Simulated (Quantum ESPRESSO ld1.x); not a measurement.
All-electron atom: the uranium ion U+ in [Rn] 5f3 6d0.5 7s1.5 (fractional occupations, a model configuration). Calculated with ld1.x of Quantum ESPRESSO 7.5: Dirac Kohn-Sham, PBEsol, spin-unpolarised, spherical densities, point nucleus; open shells fill j = l - 1/2 first.

X-ray form factor f0, the Fourier transform of the density (f0(0) = 91):

sin(theta)/lambda (1/angstrom)  f0 (electrons)
0.05                                    89.574
0.1                                     86.026
0.15                                    81.623
0.2                                     77.103
0.25                                    72.735
0.3                                     68.634
0.4                                     61.419
0.5                                     55.400
0.6                                     50.256
0.8                                     41.864
1                                       35.448
1.25                                    29.257
1.5                                     24.359
2                                       17.735

Cost: the run behind this needed 2.6 s (wall time) on one thread (processor not recorded).
